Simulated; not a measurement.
Compare A (`SC1CBC1`) with its isomer B (`BCC(C)=S`).

Computed with an electronic-structure code on PBE0-D4/def2-TZVP structures; ΔE is electronic, products minus reactants. CCSD(T)/CBS is the MP2 limit (def2-TZVPP, def2-QZVPP) plus CCSD(T) − MP2 in def2-TZVPP, frozen cores. Functionals use def2-TZVPP. B3LYP here is the variant with VWN-RPA as its local correlation; programs differ in this. Each species was taken in one conformer, which may not be the lowest.

A:

```xyz
12

S    -0.308    1.919   -1.165
C    -0.026    0.208   -0.647
C     1.239    0.018    0.223
B     0.380   -1.027    1.024
C    -0.944   -0.434    0.419
H    -1.479    1.723   -1.794
H     0.033   -0.422   -1.536
H     1.394    0.905    0.853
H     2.185   -0.218   -0.265
H     0.643   -1.968    1.713
H    -1.335    0.345    1.086
H    -1.783   -1.048    0.088
```

B:

Z-matrix (Å, degrees):
```
C
C 1 1.488
B 1 1.562 2 115.0
H 1 1.093 2 111.7 3 -127.4
H 1 1.107 2 110.6 3 114.2
S 2 1.622 1 121.8 3 103.0
C 2 1.492 1 115.6 3 -75.5
H 3 1.195 1 118.8 2 -165.0
H 3 1.196 1 121.6 2 17.6
H 7 1.095 2 110.2 1 50.6
H 7 1.087 2 111.7 1 173.0
H 7 1.096 2 109.3 1 -66.0
```

Which isomer does CCSD(T)/CBS put lower? Give the gap. (An estimate is asked.)

The calculation gave: B, by 2.6 kcal/mol.

Give E(B) − E(A) in kcal/mol with B3LYP, B3LYP-D4, B2PLYP, CCSD/def2-TZVPP, HF/def2-TZVPP, CCSD(T)/def2-TZVPP, PBE0-D4. (Best estimate.)

The calculation gave: B3LYP -5.3, B3LYP-D4 -5.1, B2PLYP -4.8, CCSD/def2-TZVPP -2.3, HF/def2-TZVPP -6.1, CCSD(T)/def2-TZVPP -3.1, PBE0-D4 0.8. The order is the other way round with PBE0-D4.

Largest T1 diagnostic: 0.015.

In def2-TZVPP, CCSD(T) changes the Hartree–Fock value by +3.1 kcal/mol (the triples alone add −0.8 kcal/mol) and MP2 changes it by +4.1 kcal/mol. From PBE to PBE0 (25 % exact exchange), in def2-TZVPP and without D4, E(B) − E(A) moves by +2.0 kcal/mol.

Wall-clock times of runs on species here (12 atoms): PBE0-D4/def2-TZVPP single point (2 runs), 1.6 to 3.5 s each; B3LYP-D4/def2-TZVPP single point (2 runs), 2.6 to 6 s each; MP2/def2-QZVPP single point (2 runs), 18 to 35 s each; PBE0-D4/def2-TZVP relaxation (2 runs), 13 to 52 s each; CCSD(T)/def2-TZVPP single point (2 runs), 56 s to 3.1 min each. They ran on 4 threads of Arm Neoverse V1 or Intel Xeon Platinum 8581C. The hosts were shared, so the times are rough. The program was a development build.
